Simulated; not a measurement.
Q: Name a neutral molecule of C, Ga, N, Si and H with HOMO–LUMO gap (PBE0/def2-TZVPP) between 3.35 and 3.65 eV and HOMO energy (ωB97M-V/def2-TZVPP) between -7.75 and -7.45 eV (PBE0-D4/def2-TZVP geometry).

A: `C/N=[C]1/[SiH2][GaH]1` (3.38 eV, -7.70 eV). Other molecules can fit too; these were computed, each in one conformer that needn't be the lowest.

Wall times of runs on this molecule (11 atoms): PBE0-D4/def2-TZVPP single point, 3.6 s; PBE0-D4/def2-TZVP vibrational analysis, 3.5 min. They ran on 4 threads of AMD EPYC 7B13. The hosts were shared, and the program was a development build.
